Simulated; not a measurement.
Species: Pa82+. Configuration: [He] 2s2 2p5 (the NIST ground configuration).

All-electron calculation, Dirac Kohn-Sham, PBE, spin-unpolarised, spherical densities, point nucleus; open shells are shared between the two j in proportion to 2j + 1. Program: a radial shooting solver on a logarithmic mesh with Libxc functionals.

Energy parts (hartree):
part                       energy
total                 -16773.4816
kinetic                21785.9112
electron-nucleus      -39287.6775
Hartree                  895.5498
exchange-correlation    -167.2651

Orbitals (lengths in bohr, moments of r in powers of bohr; r(max) is where P^2 peaks; r(90%) holds 90 % of the orbital's charge):
[
 {"orbital": "1s1/2", "occ.": "2", "eigenvalue (hartree)": "-4478.076", "r(90%)": "0.0256", "<r>": "0.01384", "<r^4>": "2.054e-07", "r(max)": "0.008265"},
 {"orbital": "2s1/2", "occ.": "2", "eigenvalue (hartree)": "-1077.295", "r(90%)": "0.0890", "<r>": "0.05640", "<r^4>": "0.00002589", "r(max)": "0.04882"},
 {"orbital": "2p1/2", "occ.": "1.66667", "eigenvalue (hartree)": "-1056.018", "r(90%)": "0.0769", "<r>": "0.04563", "<r^4>": "0.00001463", "r(max)": "0.03484"},
 {"orbital": "2p3/2", "occ.": "3.33333", "eigenvalue (hartree)": "-916.5592", "r(90%)": "0.0894", "<r>": "0.05526", "<r^4>": "0.00002648", "r(max)": "0.04341"},
 {"orbital": "3s1/2", "occ.": "0", "eigenvalue (hartree)": "-447.7172", "r(90%)": "0.200", "<r>": "0.1364", "<r^4>": "0.0006768", "r(max)": "0.1309"},
 {"orbital": "3p1/2", "occ.": "0", "eigenvalue (hartree)": "-440.5947", "r(90%)": "0.190", "<r>": "0.1265", "<r^4>": "0.0005440", "r(max)": "0.1202"},
 {"orbital": "3p3/2", "occ.": "0", "eigenvalue (hartree)": "-401.1041", "r(90%)": "0.209", "<r>": "0.1406", "<r^4>": "0.0007975", "r(max)": "0.1348"}
]

The highest occupied level is 2p3/2 at -24941 eV. For comparison, the ionisation energy in NIST's Atomic Spectra Database is 25080 eV (theoretical). In exact Kohn-Sham theory the highest level is minus the ionisation energy, but local and semilocal functionals leave it too shallow, through self-interaction and a potential that decays too fast; potentials with the right tail come closer. Summed over all electrons, <r^2> = 0.02493 bohr^2, which gives a Langevin (diamagnetic) susceptibility term of -0.0197 x 10^-6 cm^3/mol.

Beside tabulated values, note that spin-unpolarised runs miss the spin-polarisation part of the exchange energy of open shells.

The calculation behind this took 0.05 s (wall time) on one thread (processor not recorded).
